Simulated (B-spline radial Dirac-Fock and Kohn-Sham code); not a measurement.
**Pa 6d5/2: cross section and angular parameters**

System: the free protactinium atom, configuration [Rn] 5f2 6d1 7s2; threshold 3.73 eV (orbital energy of the model). Calculated with an atomic code on a B-spline grid, using Dirac-Hartree-Slater photoionisation with a Latter tail; cross sections with all multipoles, angular parameters from the dipole term and its interference with E2.

The run's input, task.json:

```json
{"items": [{
  "Z": 91,
  "q": 0,
  "cfg": [[1, 0, 2], [2, 0, 2], [2, 1, 6], [3, 0, 2], [3, 1, 6], [3, 2, 10], [4, 0, 2], [4, 1, 6], [4, 2, 10], [4, 3, 14], [5, 0, 2], [5, 1, 6], [5, 2, 10], [5, 3, 2], [6, 0, 2], [6, 1, 6], [6, 2, 1], [7, 0, 2]],
  "A": 231,
  "rrms": 5.6995,
  "do": "xps",
  "hv": [60, 70.9, 75.1, 76.1, 97.7, 109.0, 138.0, 150, 160.0, 200, 280.0, 331.0, 348.0, 430.0, 451.0, 561.0, 760.0, 800, 923.0, 946.0, 1300.0, 1500.0, 1730.0, 2000, 5750.0, 7920.0, 9251.7, 9490.0, 12000, 15000],
  "edges": {"K": 112601.0, "L1": 21105.0, "L2": 20314.0, "L3": 16733.0, "M1": 5367.0, "M2": 5001.0, "M3": 4174.0, "M4": 3611.0, "M5": 3442.0, "N1": 1387.0, "N2": 1224.0, "N3": 1007.0, "N4": 743.0, "N5": 708.0, "N6": 371.0, "N7": 360.0, "O1": 310.0, "O2": 232.0, "O3": 187.0, "O4": 94.0, "O5": 94.0}
}]}
```

Run with: `python xray2_run.py task.json out`

For linearly polarised light dσ/dΩ = σ/(4π) [1 + β P₂(cos θ) + (δ + γ cos²θ) sin θ cos φ], with θ from the polarisation vector and φ the angle between the beam and the projection of the electron momentum on the plane normal to the polarisation.

```csv
hν (eV),σ (kb),β,γ,δ
60,89.3,1.667,0.010,-0.002
70.9,51.1,1.821,-0.009,-0.001
75.1,41.9,1.869,-0.007,0.000
76.1,40.0,1.879,-0.005,0.001
97.7,16.3,1.999,0.110,0.000
109,10.8,1.968,0.220,-0.007
138,4.49,1.535,0.487,-0.040
150,3.39,1.220,0.532,-0.053
160,2.79,0.924,0.527,-0.059
200,1.72,-0.114,0.255,-0.039
280,1.37,-0.403,-0.064,0.042
331,1.32,-0.152,-0.014,0.058
348,1.30,-0.067,0.013,0.059
430,1.20,0.285,0.137,0.054
451,1.18,0.358,0.161,0.051
561,1.02,0.651,0.236,0.035
760,0.770,0.956,0.230,0.014
800,0.727,0.997,0.218,0.012
923,0.613,1.099,0.175,0.006
946,0.594,1.115,0.166,0.005
1300,0.377,1.275,0.047,0.000
1500,?,?,?,?
1730,0.234,1.363,-0.029,0.003
2000,0.179,1.391,-0.042,0.006
5750,0.0166,1.350,0.555,0.063
7920,0.00693,1.272,0.941,0.099
9251.7,0.00443,1.227,1.147,0.121
9490,0.00411,1.219,1.181,0.125
12000,0.00203,1.141,1.504,0.168
15000,0.00101,1.060,1.818,0.219
```

Q: Give the values at 1500 eV.

A: σ = 0.299 kb, β = 1.325, γ = 0.002, δ = 0.000.
